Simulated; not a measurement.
A made-up structure of CH4BNS, singlet:

N1  (-0.514, 0.835, -0.370)
B2  (0.387, 0.355, 0.412)
C3  (0.341, -0.972, 0.188)
S4  (-0.705, -1.811, -0.901)
H5  (-1.185, 0.346, -1.068)
H6  (-0.563, 1.666, -0.303)
H7  (1.181, 0.934, 1.239)
H8  (1.057, -1.353, 0.803)
(Å)

It is relaxed with PBE-D4/def2-SVP and then PBE0-D4/def2-TZVP. Atoms count as bonded within 1.22 times the sum of their covalent radii (H–H: 0.88 Å). The end point is not checked to be a true minimum.

**Question.** Does its bonding change? (A judgement: the text doesn't fix the answer.)

**Answer.** By the calculation: No: no bond forms or breaks.

Where it ends: The first stage lowers the energy by 4.14 eV in 9 steps. It ends as CH₄BNS ([NH2][BH][CH][S]):
```json
{"atom": "N1", "x (Å)": "-0.5716", "y (Å)": "1.0624", "z (Å)": "-0.3913"}
{"atom": "B2", "x (Å)": "0.3448", "y (Å)": "0.3716", "z (Å)": "0.3735"}
{"atom": "C3", "x (Å)": "0.4151", "y (Å)": "-1.2034", "z (Å)": "0.2261"}
{"atom": "S4", "x (Å)": "-0.5216", "y (Å)": "-2.0635", "z (Å)": "-0.7720"}
{"atom": "H5", "x (Å)": "-1.1816", "y (Å)": "0.5698", "z (Å)": "-1.0297"}
{"atom": "H6", "x (Å)": "-0.6904", "y (Å)": "2.0596", "z (Å)": "-0.3677"}
{"atom": "H7", "x (Å)": "1.0661", "y (Å)": "0.9562", "z (Å)": "1.1284"}
{"atom": "H8", "x (Å)": "1.1392", "y (Å)": "-1.7526", "z (Å)": "0.8328"}
```

Labels in which every atom is bracketed show which atoms are joined, not bond orders.

For scale, one of the runs: PBE0-D4/def2-TZVP relaxation, 154 basis functions, launched by `dft run in.yaml --threads 2 --pin off --events-out ev --progress --plain --max-ram 4352MiB`. Hardware: 2 CPU threads of an Arm Neoverse V2, shared host. Wall time about 30 s.
